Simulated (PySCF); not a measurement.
Two species compared at the same levels of theory.

First species: C₃H₁₁NSi₂.
SMILES with atom numbers: `[SiH3:1][CH2:2][Si@@H:3]1[CH2:4][CH2:5][NH:6]1` (hydrogens: H7, H8, H9 on Si1; H10, H11 on C2; H12 on Si3; H13, H14 on C4; H15, H16 on C5; H17 on N6)

Geometry (GFN2-xTB, Å), atoms numbered from 1 in this order:
```
atom  x, y, z in Å
Si1    2.278   -0.608   -0.494
C2     1.427   -0.107    1.127
Si3   -0.424    0.276    1.010
C4    -1.596   -0.737   -0.107
C5    -1.868    0.551   -0.890
N6    -0.851    1.369   -0.248
H7     1.711   -1.865   -0.995
H8     3.709   -0.819   -0.238
H9     2.134    0.443   -1.502
H10    1.922    0.774    1.533
H11    1.564   -0.893    1.868
H12   -0.974    0.522    2.359
H13   -1.138   -1.509   -0.716
H14   -2.483   -1.152    0.361
H15   -1.698    0.469   -1.968
H16   -2.882    0.933   -0.726
H17   -0.839    2.366   -0.383
```

Second species: C6H6O3.
Cartesian coordinates in Å at the GFN2-xTB level; atoms count from 1:
```xyz
15
C6H6O3 angstrom
C     -2.0312    1.0705    0.9002
C     -1.4540   -0.3232    0.9484
O     -2.0228   -1.2629    1.4635
C     -0.1483   -0.4661    0.3240
C      0.6597   -1.5698    0.1844
C      1.8168   -1.1558   -0.5003
C      1.6398    0.1825   -0.7356
O      2.4404    1.0543   -1.3510
O      0.4714    0.6167   -0.2511
H     -2.1340    1.3879   -0.1354
H     -1.3571    1.7624    1.4006
H     -3.0015    1.0826    1.3880
H      0.4293   -2.5530    0.5391
H      2.6620   -1.7450   -0.7841
H      2.0251    1.9269   -1.3551
```

Levels: PBE0/def2-SVPD for dipole moment, HOMO energy, LUMO energy, HOMO–LUMO gap, static isotropic polarisability and electronic spatial extent ⟨r²⟩ about the centre of nuclear charge; TDDFT PBE0/def2-SVPD for lowest singlet excitation; TDA PBE0/def2-SVPD for lowest triplet excitation (Tamm–Dancoff); GFN2-xTB for rotational constant A and rotational constant C. Geometries: GFN2-xTB. Each species is one conformer at its optimised geometry, gas phase, non-relativistic unless stated. Electronic properties by PySCF.

Dipoles, sizes and rotational constants follow the conformer. The torsions of the flexible species, by atom-mapped SMILES:
- `[SiH3:1][CH2:2][Si@@H:3]1[CH2:4][CH2:5][NH:6]1`: Si1–C2–Si3–C4 39°
- `[CH3:1][C:2](=[O:3])[c:4]1[cH:5][cH:6][c:7]([OH:8])[o:9]1`: C1–C2–C4–C5 180°, H–O8–C7–C6 180°

(1) Which of the two has the higher static isotropic polarisability, and by how much?

(2) Which of the two has the higher LUMO energy, and by how much?

(3) Which of the two has the higher HOMO–LUMO gap, and by how much?

(4) Which of the two has the higher rotational constant C, and by how much?

(5) Which has the higher S1 energy?

(6) Which of the two has the higher dipole moment, and by how much?

(7) Which of the two has the higher rotational constant A, and by how much?

(8) Which has the higher T1 energy?

## Answers

(1) The first: 94.5 au against 83.9 au, a difference of 10.6 au.

(2) The first: 0.42 eV against -1.44 eV, a difference of 1.86 eV.

(3) The first: 6.96 eV against 5.12 eV, a difference of 1.84 eV.

(4) The first: 1.261 GHz against 0.886 GHz, a difference of 0.375 GHz.

(5) The first: 5.58 eV against 3.99 eV, a difference of 1.59 eV.

(6) The second: 3.91 D against 0.77 D, a difference of 3.14 D.

(7) The first: 3.946 GHz against 3.850 GHz, a difference of 0.096 GHz.

(8) The first: 5.29 eV against 2.96 eV, a difference of 2.33 eV.

On the first: No computed singlet falls in the visible range (750 to 380 nm, 1.65 to 3.26 eV); S1 lies 2.32 eV above its blue end. In atomic units the dipole is 0.30 e·bohr (1 au = 2.5417 D).

On the second: No computed singlet falls in the visible range (750 to 380 nm, 1.65 to 3.26 eV); S1 lies 0.73 eV above its blue end. The vertical singlet–triplet gap S1 − T1 is 1.03 eV (TDDFT singlet less Tamm–Dancoff triplet; S1: HOMO−1→LUMO, weight 0.97; T1: HOMO→LUMO, weight 0.95).

Of two timed runs behind this (TDDFT PBE0/def2-SVPD; inputs of 15 to 17 atoms), the shorter took 41 s of wall time and the longer 66 s, on one thread of Arm Neoverse N1 or Arm Neoverse V1. The hosts were shared with other jobs.
